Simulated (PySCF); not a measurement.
## Static response to an electric field

W(C(OMe)Me)(CO)5, C₈H₆O₆W (singlet state).
Cartesian coordinates in Å at the PBE0-D3(BJ)/def2-SVP level; atoms count from 1:
```
atom  x, y, z in Å
W1     0.1785   -0.1297   -1.0539
C2     0.1432   -0.1778    1.1318
C3     1.1422   -0.9711    1.9186
O4    -0.6365    0.4248    1.9874
C5    -1.6869    1.2843    1.5767
H6     2.0959   -0.4159    1.9109
H7     0.8293   -1.1091    2.9644
H8     1.3442   -1.9403    1.4434
H9    -2.0620    1.7632    2.4887
H10   -2.4886    0.7000    1.1062
H11   -1.3175    2.0415    0.8730
C12    0.3406   -0.1976   -3.1043
O13    0.4404   -0.2450   -4.2454
C14    2.2358   -0.2139   -0.9429
O15    3.3796   -0.2639   -0.8978
C16   -1.8636   -0.0345   -1.2963
O17   -2.9938    0.0260   -1.4867
C18    0.2594    1.9292   -1.1292
O19    0.2988    3.0738   -1.1897
C20    0.1007   -2.1919   -1.0101
O21    0.0738   -3.3362   -0.9745
```

Level: CAM-B3LYP/def2-SVPD (PySCF), static field, nuclei fixed, core orbitals frozen in the response. The polarisability tensor in these axes (au):

```
x   175.98  -9.57  -1.95
y    -9.57 171.28   1.62
z    -1.95   1.62 181.28
```

Task: Give the principal values, the mean and the anisotropy Δα = √{½[(α1 − α2)² + (α2 − α3)² + (α1 − α3)²]}.

Result: Principal values 163.78, 179.62 and 185.15 au; mean 176.18 au = 26.11 Å³ = 29.05 × 10⁻⁴⁰ C²·m²/J; Δα = 19.21 au (11 % of the mean).

Task: What is the dipole moment, and where does it point?

Result: (-0.84, 0.61, 4.13) D, 4.26 D in size, pointing from the negative to the positive side. Measured along this direction, the outermost atoms are O13 at the negative end and H9 at the positive end.

Task: What depolarisation ratio follows for Rayleigh scattering of linearly polarised light, taking the static tensor?

Result: ρ = 3Δα²/(45ᾱ² + 4Δα²) = 1107.2/(1396823 + 1476.3) = 0.000792.

Task: Refractivity n − 1 of an ideal gas of it at 298.15 K and 1 atm, from the electronic α?

Result: N = p/kT = 2.4615 × 10¹⁹ cm⁻³, so n − 1 = 2π × N × 26.11 × 10⁻²⁴ cm³ = 4038 × 10⁻⁶ at long wavelengths.

Task: Estimate the molar refractivity from the static electronic polarisability.

Result: Lorentz–Lorenz: R = (4π/3)N_A α = 2.5225 cm³/(mol·Å³) × 26.11 Å³ = 65.9 cm³/mol, in the limit of long wavelengths.

Task: In TDDFT the mean static polarisability is Σ f/ω² over all singlet excitations (ω in hartree). How much of it do the 10 lowest give? Their energies (eV) and oscillator strengths: 2.88, 0.0000; 3.38, 0.0023; 3.41, 0.0082; 3.44, 0.0080; 3.61, 0.0001; 3.63, 0.0014; 3.73, 0.0162; 3.76, 0.1035; 3.91, 0.0019; 4.06, 0.0002.

Result: They add up to 7.65 au, 4.3 % of the 176.18 au; the largest single term is 5.43 au, from the state at 3.76 eV. Terms in order: 0.00, 0.15, 0.52, 0.50, 0.01, 0.08, 0.86, 5.43, 0.09, 0.01 au. Higher excitations give the rest. The strengths listed sum to 0.142.

Geometry: PBE0-D3(BJ)/def2-SVP; no solvent, vibrations or thermal averaging. Atoms past krypton carry effective core potentials; spin–orbit coupling is left out.

The run behind these numbers computed excited states as well. Time: 2.7 min wall, 6.0 min CPU (with the writing of density and orbital grids); peak memory 3.6 GiB. Hardware: 2 threads, AMD EPYC 9R45 (x86_64), shared host with 96 logical CPUs at a one-minute load of 67.
